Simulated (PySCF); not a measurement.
3-silylpropanenitrile (C3H7NSi), SMILES N#CCC[SiH3]. Atoms are numbered in the order given.

```xyz
12

N      2.2323     1.0884     0.7041
C      1.5133     0.1755     0.7381
C      0.5941    -0.9665     0.7535
C     -0.3392    -1.0143    -0.4765
Si    -1.5171     0.4656    -0.6802
H      1.2015    -1.8851     0.8153
H      0.0065    -0.9151     1.6856
H     -0.9519    -1.9291    -0.4046
H      0.2638    -1.1156    -1.3948
H     -2.3180     0.6332     0.5654
H     -2.4365     0.1884    -1.8172
H     -0.7623     1.7176    -0.9463
```

Coordinates come from a TPSSh-D3(BJ)/def2-SVP optimisation. One conformer was computed; it need not be the lowest.

Calculation: PBE/def2-TZVP (PySCF).

ESP charges are fitted to the potential on shells at 1.4 to 2.0 van der Waals radii. Atomic charges (e):

```json
[
 {"atom": "N1", "meta-Löwdin": "-0.22", "IAO": "-0.24", "ESP fit": "(withheld)", "Löwdin": "0.06"},
 {"atom": "C2", "meta-Löwdin": "0.09", "IAO": "0.13", "ESP fit": "0.35", "Löwdin": "-0.21"},
 {"atom": "C3", "meta-Löwdin": "-0.22", "IAO": "-0.29", "ESP fit": "-0.23", "Löwdin": "-0.27"},
 {"atom": "C4", "meta-Löwdin": "-0.42", "IAO": "-0.53", "ESP fit": "(withheld)", "Löwdin": "-0.39"},
 {"atom": "Si5", "meta-Löwdin": "0.42", "IAO": "0.56", "ESP fit": "(withheld)", "Löwdin": "0.25"},
 {"atom": "H6", "meta-Löwdin": "0.15", "IAO": "0.18", "ESP fit": "0.11", "Löwdin": "0.17"},
 {"atom": "H7", "meta-Löwdin": "0.15", "IAO": "0.18", "ESP fit": "0.13", "Löwdin": "0.17"},
 {"atom": "H8", "meta-Löwdin": "0.13", "IAO": "0.16", "ESP fit": "0.06", "Löwdin": "0.15"},
 {"atom": "H9", "meta-Löwdin": "0.13", "IAO": "0.16", "ESP fit": "0.07", "Löwdin": "0.15"},
 {"atom": "H10", "meta-Löwdin": "-0.08", "IAO": "-0.11", "ESP fit": "(withheld)", "Löwdin": "-0.03"},
 {"atom": "H11", "meta-Löwdin": "-0.07", "IAO": "-0.10", "ESP fit": "(withheld)", "Löwdin": "-0.03"},
 {"atom": "H12", "meta-Löwdin": "-0.07", "IAO": "-0.09", "ESP fit": "(withheld)", "Löwdin": "-0.02"}
]
```

Question: What belongs in the gaps? (An estimate is asked for; the answer gives what the named calculation found.)

Answer: 
- N1, ESP fit: -0.46
- C4, ESP fit: -0.06
- Si5, ESP fit: 0.15
- H10, ESP fit: -0.05
- H11, ESP fit: -0.06
- H12, ESP fit: -0.02

Question: Give the Mayer and Wiberg (Löwdin basis) orders of the bonds. (An estimate is asked for; the answer gives what the named calculation found.)

Answer: 
```
bond     Mayer  Wiberg
-------  -----  ------
N1–C2     3.13    3.32
C2–C3     1.01    1.31
C3–C4     0.97    1.22
C4–Si5    1.00    1.17
C3–H6     0.92    0.81
C3–H7     0.93    0.81
C4–H8     0.93    0.84
C4–H9     0.93    0.84
Si5–H10   0.94    0.95
Si5–H11   0.95    0.95
Si5–H12   0.95    0.95
```
